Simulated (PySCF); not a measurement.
**Adding and removing an electron: SbAt**

PBE0; PySCF, scalar-relativistic core potentials, basis sets Sb def2-SVP with ECP28, At def2-SVP with ECP60. Neutral (UKS): triplet (π ↑↑), Re = 2.793 Å, ωe = 181 cm⁻¹, De = 2.13 eV, HOMO -6.14 eV, LUMO -2.96 eV.

SbAt⁺ (UKS): doublet (π ↑), Re = 2.675 Å, ωe = 218 cm⁻¹. The energies at the minima are -502.76781 hartree for SbAt and -502.46932 for SbAt⁺.

Q: Work out the adiabatic ionisation energy, without and with harmonic zero-point energies (1 hartree = 27.2114 eV, 1 eV = 8065.5 cm⁻¹), and the change of the bond length.

A: At PBE0: 0.29849 hartree = 8.122 eV between the minima; the zero-point term (218.0 − 181.0)/2 cm⁻¹ = +0.002 eV makes it 8.125 eV. Re changes by -11.8 pm against the neutral. The electron leaves a π orbital, and the shorter bond of the ion fits an antibonding orbital, or a change in how ionic the bond is.

Spin–orbit coupling is left out, which matters for elements this heavy, above all for dissociation energies. States were picked by a PBE0 search and need not be the measured ground states.
